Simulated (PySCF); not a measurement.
Compound: C₅H₈O₂Si.
SMILES: `CC#CCC(=O)O[SiH3]`

A linear-response calculation (PySCF, def2-SVPD basis, gas phase, vertical, core orbitals frozen in the response) gave these numbers; the functional is withheld.

Orbital energies (eV): HOMO-3 -10.74, HOMO-2 -10.17, HOMO-1 -8.86, HOMO -8.78, LUMO 0.80, LUMO+1 1.00, LUMO+2 1.22.

| state | E (eV) | f | main configurations (H = HOMO, L = LUMO) |
| --- | --- | --- | --- |
| S1 | 5.78 | 0.0027 | H-2→L+1 (31%), H→L+1 (23%), H-2→L (16%) |
| S2 | 6.39 | 0.0006 | H-1→L+6 (25%), H-1→L (18%), H→L+5 (17%) |
| S3 | 6.68 | 0.0053 | H→L+5 (31%), H-1→L (12%), H-1→L+5 (10%) |
| S4 | 6.71 | 0.0009 | H→L+5 (31%), H→L (18%), H-1→L+5 (16%) |
| S5 | 6.93 | 0.0072 | H→L (32%), H→L+3 (12%), H→L+6 (10%) |
| S6 | 6.97 | 0.0033 | H-1→L (35%), H-1→L+3 (15%), H-1→L+6 (15%) |

Triplets (Tamm–Dancoff): T1 5.25 eV, H→L+1 (20%), H-2→L+1 (18%), H→L (14%); T2 5.40 eV, H-1→L+5 (29%), H-2→L+1 (16%), H→L+6 (16%); T3 5.82 eV, H-1→L+5 (21%), H→L+6 (15%), H-1→L+6 (14%); T4 5.86 eV, H→L+5 (25%), H-1→L+5 (18%), H-1→L+6 (14%).

Vertical ionisation energy by ΔSCF with the same functional: 9.62 eV. Mean static polarisability: 91.6 au.

Question: Name the functional.
A. PBE
B. HF
C. CAM-B3LYP
D. PBE0

Answer: C. CAM-B3LYP is range-separated, 19% exact exchange at short range and 65% at long range (ω = 0.33 bohr⁻¹). In this run −ε(HOMO) = 8.78 eV differs from the ΔSCF value by -0.84 eV, and S1 differs from the orbital gap of 9.58 eV by -3.80 eV. The ratio −ε(HOMO)/IP is 0.91. Small neutral molecules mostly give 0.85 to 0.93 with CAM-B3LYP, 0.5 to 0.7 with PBE, 0.7 to 0.83 with PBE0; Hartree–Fock can't fall below 1, since the ion's relaxation only lowers the ΔSCF value.

The calculation used PySCF 2.14.0, density-fitted response routines, TDDFT CAM-B3LYP/def2-SVPD, vertical, gas phase, core orbitals frozen in the response. The structure is a single PBE0-D3(BJ)/def2-SVP conformer in the gas phase; no vibrational or solvent corrections.

Shape of the structure used: `[CH3:1][C:2]#[C:3][CH2:4][C:5](=[O:6])[O:7][SiH3:8]`: C3–C4–C5–O6 142°, C4–C5–O7–Si8 180°.

The TDDFT CAM-B3LYP/def2-SVPD run behind this (16 atoms in its input) took 3.4 min of wall time on one thread of Arm Neoverse V2, with a peak memory of 1.3 GiB. The host was shared, so the time is rough.
